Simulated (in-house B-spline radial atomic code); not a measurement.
**Ionising Mt LXVIII (Mt67+) with different functionals**

Computed with a B-spline radial code for spherical atoms: four-component Dirac-Coulomb Hamiltonian, Fermi nucleus of rms radius 6.01962 fm, spin-restricted, spherical fractional occupations for the functionals. The ionisation energy is the difference of two self-consistent energies, [Kr] 4d6 → [Kr] 4d5, without Breit or QED terms; ε is the level of the shell that loses the electron (mean over j). The electron is taken from both j subshells in proportion to 2j + 1, so the result is a j average, not the step between ground levels.

```
           method  rung  ΔSCF (eV)  -ε(4d) (eV)
         LDA VWN5   LDA          ?            ?
LDA exchange-only   LDA     4892.1       4844.7
           PBEsol   GGA     4895.5       4848.2
             AM05   GGA          ?            ?
```

Task: What does LDA VWN5 give?

Result: ΔSCF 4895.4 eV, and -ε(4d) = 4848.0 eV.

Task: What does AM05 give?

Result: ΔSCF 4895.5 eV, and -ε(4d) = 4848.1 eV.

Task: How do they compare with the NIST value?

Result: NIST lists 4830 eV ± 40 (tabulated theory, ground level to ground level). Errors run from +62.1 to +65.5 eV; all lie within about twice that uncertainty, so the table can't rank the methods.

Time and hardware: 4 timed runs behind this took 0.67 to 1 s of wall time each, on one thread (processor not recorded).
